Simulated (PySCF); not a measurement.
B(H)2(F)(SH2) (BFH₄S), SMILES FB.S (of its parts, which are bonded in the computed structure), neutral, multiplicity 1. Geometry optimised at B3LYP-D3(BJ)/def2-TZVP.

TDDFT-CAM-B3LYP/def2-SVPD in PySCF 2.14.0 puts the lowest singlet excitations at 6.51, 6.77, 7.01, 7.75, 7.92, 8.38 eV.

Problem. What are the lowest excitation roots from ADC(2)/aug-cc-pVDZ (PySCF)? (An estimate is asked for; the answer gives what the named calculation found.)

Solution. 6.73, 6.80, 7.40, 7.94, 8.19, 8.40 eV. S1 differs by 0.22 eV (second minus first; roots are paired by order, and the bases may differ).
